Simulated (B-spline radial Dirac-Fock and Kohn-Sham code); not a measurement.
**Form factor and incoherent scattering function of Hs⁸¹⁺**

System: hassium as Hs⁸¹⁺, [Ar] 3d9 (predicted ground configuration).

These are calculated numbers from a B-spline atomic structure program; the model is Dirac-Fock orbitals of the configuration average with a finite nucleus. f₀ is the Fourier transform of the spherical electron density, S the Waller-Hartree incoherent function, and s = sin θ/λ.

```tsv
s (Å⁻¹)	f₀	S
0	27.000	0.000
0.05	26.995	0.004
0.1	26.980	0.017
0.15	26.956	0.039
0.2	26.921	0.069
0.25	26.877	0.107
0.3	26.824	0.154
0.35	26.761	0.210
0.4	26.688	0.273
0.45	26.606	0.345
0.5	26.514	0.424
0.6	26.305	0.607
0.7	26.060	0.818
0.8	25.781	1.058
0.9	25.470	1.324
1	25.128	1.614
1.1	24.758	1.927
1.2	24.362	2.259
1.4	23.497	2.975
1.6	22.553	3.744
1.8	21.548	4.550
2	20.501	5.376
2.5	17.812	7.445
3	15.215	9.402
3.5	12.884	11.173
4	10.916	12.743
5	8.114	15.349
6	6.514	17.393
```

f₀ starts at the number of electrons, 27, and has fallen to half at s ≈ 3.37 Å⁻¹. The sum of ⟨r²⟩ over the electrons is 0.2668 bohr².
